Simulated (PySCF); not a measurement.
**Two-component Hartree-Fock for Cm⁶⁹⁺ (curium, charge +69)**

Start: [Ar] 3d9; 3d3/2 filled at m_j = -1/2, +1/2, +3/2; 3d5/2 filled at m_j = -5/2, -3/2, -1/2, +1/2, +3/2, +5/2. Calculated with PySCF 2.14 in an even-tempered Gaussian basis (15 s from 25 bohr⁻², ratio 2.8; 13 p from 32 bohr⁻², ratio 2.8; 8 d from 32 bohr⁻², ratio 2.8; 3 f from 110 bohr⁻², ratio 3): generalised Hartree-Fock with the X2C-1e Hamiltonian and a Gaussian nucleus; one run each with spin-orbit coupling (SO) screened by Boettger's factors, then bare. This is a chosen level, not necessarily the ground level.

```tsv
spinor shell	electrons	ε, screened SO (eV)	ε, bare SO (eV)	weight of nominal j (bare SO)	rms radius, bare SO (bohr)
1s1/2	2	-133807.9	-133803.4	1.000	0.0143
2s1/2	2	-29383.8	-29382.7	1.000	0.0578
2p1/2	2	-28542.4	-28647.0	1.000	0.0480
3s1/2	2	-10775.2	-10774.9	1.000	0.145
3p1/2	2	-10403.2	-10428.5	1.000	0.137
3p3/2	4	-9221.4	-9215.4	1.000	0.156
3d3/2	3	-8698.4	-8716.4	1.000	0.133
3d5/2	6	-8460.6	-8450.1	1.000	0.138
```

Q: Where does 2p3/2 lie, and what is the 2p spin-orbit splitting (bare SO)?

A: At -23756.3 eV, 4890.7 eV above 2p1/2.

| quantity | screened SO | bare SO |
| --- | --- | --- |
| E (hartree) | -26696.74879 | -26701.85725 |
| M_J | 3/2 | 3/2 |
| ⟨J²⟩ | 3.750 | 3.750 |
| ⟨L²⟩ | 6.206 | 6.218 |
| ⟨S²⟩ | 0.956 | 0.968 |

Each row is a mean over spinors that exchange with the open shell spreads, by up to 36.310 eV (3p1/2).

Breit and QED terms are absent; they matter most for the inner s and p1/2 levels.

Densities and radii are taken from the X2C orbitals without a picture-change correction, which distorts them close to the nucleus.
